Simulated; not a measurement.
Input:

Input:
```yaml
crystal:
  periodic: [false, false, false]
  atoms:
    - {symbol: Y, position_ang: [-0.00000000, -0.00000000, -1.60697486]}
    - {symbol: I, position_ang: [0.00000000, 0.00000000, 1.18249094]}
basis:
  gaussian:
    orbitals: def2-TZVPD
hamiltonian:
  xc: {name: wB97X-V}
magnetization: {spin_polarized: true, initial_magnetization: 2}
```

Problem. What final total energy does it print?

Solution. -335.98043 Eh (wB97X-V/def2-TZVPD). The basis has 99 functions.

This state (charge 0, triplet) is run at the relaxed geometry of the species with charge 0 and multiplicity 1, and is a spin state other than that species' own.
